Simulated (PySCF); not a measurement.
**²⁹Si chemical shifts**

- GFN2-xTB structure
- GIAO PBE0/pcSseg-1 shieldings
- program: PySCF
- no solvent model, relativity neglected, equivalent nuclei averaged, single conformer

Shieldings were converted by a linear fit to measured shifts: ²⁹Si (scatter 8.9 ppm rms, 25.8 ppm with the 6 outliers that the fit left out vs TMS, solution or neat liquid). Occasional misses reach two or three times the rms, and more in compound classes unlike the fitted ones.

**Question.** Give the ²⁹Si shifts of `COc1ncnn1[SiH3]`.

**Answer.** 
```csv
compound,environment,δ (ppm)
COc1ncnn1[SiH3],"silicon bonded to N, 3 H",-50.6
```

**Question.** Match the shifts -7.4, -25.2, -34.7, -50.5 ppm to `C/C(=C\C(F)F)O[SiH2]CF`, `CO[C@@H]1C[C@H](F)[SiH2]O1`, `CC(Cl)(Cl)[SiH2]C=O`, `CC(C)OC(=O)[SiH2]F`.

**Answer.** -7.4: CO[C@@H]1C[C@H](F)[SiH2]O1 (silicon bonded to C, O, 2 H, in a 5-membered ring); -25.2: CC(C)OC(=O)[SiH2]F (silicon bonded to C, F, 2 H); -34.7: C/C(=C\C(F)F)O[SiH2]CF (silicon bonded to C, O, 2 H); -50.5: CC(Cl)(Cl)[SiH2]C=O (silicon bonded to 2 C, 2 H).

Timing: 5 timed runs behind this (PBE0/pcSseg-1 NMR shielding; inputs of 13 to 19 atoms) took 31 s to 1.9 min of wall time each (median 37 s), on one thread of various Arm Neoverse and Intel Xeon processors (where recorded). Some hosts were shared, so the times are rough.
